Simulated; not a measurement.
C12H14CoN2O4S2, that is trans-[Co(NCS)2(acac)2]- with one electron fewer. Total charge 0; doublet. Geometry PBE-D4/def2-SVP; atoms count from 1.

```xyz
35

Co   -0.0007    0.0017    0.0030
N    -1.2827    0.1554    1.3150
C    -2.1310    0.2075    2.1518
S    -3.2771    0.2886    3.2886
N     1.2797   -0.1536   -1.3104
C     2.1160   -0.2204   -2.1582
S     3.2480   -0.3185   -3.3076
O     1.3084   -0.4139    1.3281
C     2.0152    0.4718    1.9214
C     2.9794   -0.0958    2.9369
C     1.9559    1.8641    1.7022
C     1.0910    2.4863    0.7775
C     1.1091    3.9883    0.6140
O     0.2485    1.8937    0.0193
H     3.5886    0.6895    3.4190
H     2.4102   -0.6499    3.7104
H     3.6449   -0.8296    2.4394
H     2.6274    2.5044    2.2874
H     1.8378    4.4731    1.2879
H     0.0952    4.3900    0.8125
H     1.3543    4.2380   -0.4380
O    -1.3100    0.4173   -1.3218
C    -2.0148   -0.4687   -1.9172
C    -2.9820    0.0993   -2.9296
C    -1.9519   -1.8614   -1.7017
C    -1.0874   -2.4835   -0.7765
C    -1.0988   -3.9863   -0.6197
O    -0.2493   -1.8903   -0.0138
H    -3.5747   -0.6880   -3.4285
H    -3.6637    0.8122   -2.4235
H    -2.4181    0.6770   -3.6894
H    -2.6206   -2.5021   -2.2896
H    -1.8463   -4.4689   -1.2742
H    -1.3100   -4.2422    0.4379
H    -0.0907   -4.3849   -0.8525
```

Single mean-field runs in def2-TZVP are fitted with def2-universal-jkfit. The name describes the singlet; other states may take another shape.

Question: Estimate the Mulliken populations of the heavy atoms from the PBE0/def2-TZVP orbitals of the program.

Answer: 
| atom | charge (e) | spin (α − β) | d electrons |
| --- | --- | --- | --- |
| Co1 | -0.17 | 0.09 | 7.38 |
| N2 | 0.19 | 0.18 | – |
| C3 | 0.09 | -0.09 | – |
| S4 | -0.12 | 0.38 | – |
| N5 | 0.19 | 0.18 | – |
| C6 | 0.09 | -0.09 | – |
| S7 | -0.12 | 0.38 | – |
| O8 | -0.27 | 0.00 | – |
| C9 | 0.34 | 0.00 | – |
| C10 | -0.40 | 0.00 | – |
| C11 | -0.41 | 0.00 | – |
| C12 | 0.34 | 0.00 | – |
| C13 | -0.40 | 0.00 | – |
| O14 | -0.27 | 0.00 | – |
| O22 | -0.27 | 0.00 | – |
| C23 | 0.34 | 0.00 | – |
| C24 | -0.40 | 0.00 | – |
| C25 | -0.41 | 0.00 | – |
| C26 | 0.34 | 0.00 | – |
| C27 | -0.40 | 0.00 | – |
| O28 | -0.27 | 0.00 | – |
Mulliken values depend strongly on the basis.

Question: Where does the spin sit?

Answer: Summed by element: Co 0.09, N 0.36, C -0.20, S 0.75, O -0.01, H 0.00, of 1 unpaired in all. Largest on single atoms: S4 0.38, S7 0.38, N2 0.18.

Question: And the Mayer bond orders between heavy atoms (over 0.3)?

Answer: Co1–N2 0.80 (1.84 Å); Co1–N5 0.80 (1.84 Å); Co1–O8 0.68 (1.91 Å); Co1–O14 0.68 (1.91 Å); Co1–O22 0.68 (1.91 Å); Co1–O28 0.68 (1.91 Å); N2–C3 2.25 (1.19 Å); C3–S4 1.76 (1.62 Å); N5–C6 2.25 (1.19 Å); C6–S7 1.76 (1.62 Å); O8–C9 1.48 (1.28 Å); C9–C10 0.96 (1.51 Å); C9–C11 1.37 (1.41 Å); C11–C12 1.36 (1.41 Å); C12–C13 0.96 (1.51 Å); C12–O14 1.48 (1.28 Å); O22–C23 1.48 (1.28 Å); C23–C24 0.96 (1.51 Å); C23–C25 1.37 (1.41 Å); C25–C26 1.36 (1.41 Å); C26–C27 0.96 (1.51 Å); C26–O28 1.48 (1.28 Å).
